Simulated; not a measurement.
Bonds to the group Y in adamantane-like cage (HSi)3(YSi)O6. Gas-phase values, no solvent. Each species was relaxed from one start; no search for lower structures was made at this level. Strings in code marks are SMILES.

These are the program with PBE-D3(BJ)/def2-SVP // B3LYP-D3(BJ)/def2-SVP values and carry that method's errors. All candidates: neutral, multiplicity 1.

```
Property         Result
-------------  --------
LUMO            0.11 eV
HOMO–LUMO gap   7.44 eV
HOMO           -7.33 eV
```

### Question
Identify which member has these values.
(A) adamantane-like cage (HSi)3(tert-butylSi)O6
(B) adamantane-like cage (HSi)3(but-3-enylSi)O6
(C) adamantane-like cage (HSi)3(vinylSi)O6
(D) adamantane-like cage (HSi)3(cyclopentylSi)O6

### Answer
D, adamantane-like cage (HSi)3(cyclopentylSi)O6. The others give adamantane-like cage (HSi)3(vinylSi)O6: -1.89 eV, 5.42 eV, -7.31 eV; adamantane-like cage (HSi)3(tert-butylSi)O6: 0.10 eV, 7.16 eV, -7.07 eV; adamantane-like cage (HSi)3(but-3-enylSi)O6: -0.75 eV, 5.62 eV, -6.37 eV
